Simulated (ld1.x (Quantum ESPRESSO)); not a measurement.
How hard is this Fe PAW potential?

Fe, PAW, made with ld1.x (Quantum ESPRESSO) 7.5 (PBEsol, scalar-relativistic). Core [Ar], reference 3d6 4s1.75 4p0.25. Waves: 4s (bound): rcut 2.00, rcutus 2.15 bohr; 4s channel at 1 Ry: rcut 2.00, rcutus 2.15 bohr; 4p (bound): rcut 1.65, rcutus 2.20 bohr; 4p channel at 1.35 Ry: rcut 1.65, rcutus 2.20 bohr; 3d (bound): rcut 1.30, rcutus 1.65 bohr; 3d channel at 0.2 Ry: rcut 1.30, rcutus 1.65 bohr. Local part: all-electron potential smoothed inside 1.30 bohr (lloc = -2). Core correction: Bessel-smoothed model core, default radius (core density twice the valence density). Augmentation charge: BESSEL, radius 1.35 bohr.

The pseudo-atom Hamiltonian at the reference potential is diagonalised in spherical Bessel functions j_l(qr) that vanish at 20 bohr, with q² up to the cutoff. All-electron valence levels (Ry): 4s -0.4119, 4p -0.1124, 3d -0.5863.

Question: How do the lowest levels (Ry) of each channel move with the cutoff, and are there ghosts?

Answer:

```
cutoff (Ry)     s #1     s #2     p #1    p #2     d #1    d #2    f #1  Σ f·Δε (mRy)
          8  -0.4115  -0.0082  -0.1120  0.0339   0.0427  0.1125  0.0993        3775.2
         15  -0.4118  -0.0082  -0.1124  0.0338  -0.1384  0.0520  0.0993        2687.8
         25  -0.4118  -0.0082  -0.1124  0.0338  -0.5187  0.0487  0.0993         406.2
         45  -0.4119  -0.0082  -0.1124  0.0338  -0.5857  0.0484  0.0993           3.8
         60  -0.4119  -0.0082  -0.1124  0.0338  -0.5861  0.0484  0.0993           1.1
         90  -0.4119  -0.0082  -0.1124  0.0338  -0.5863  0.0484  0.0993           0.2
        400  -0.4119  -0.0082  -0.1124  0.0338  -0.5863  0.0484  0.0993           0.0
```

Result: no extra level below or beside the all-electron valence levels (s, p, d, f tested); 10 mRy is reached at 40 Ry and 1 mRy at 70 Ry.

Time and hardware: the calculation behind this took 1.9 s (wall time) on one thread (processor not recorded).
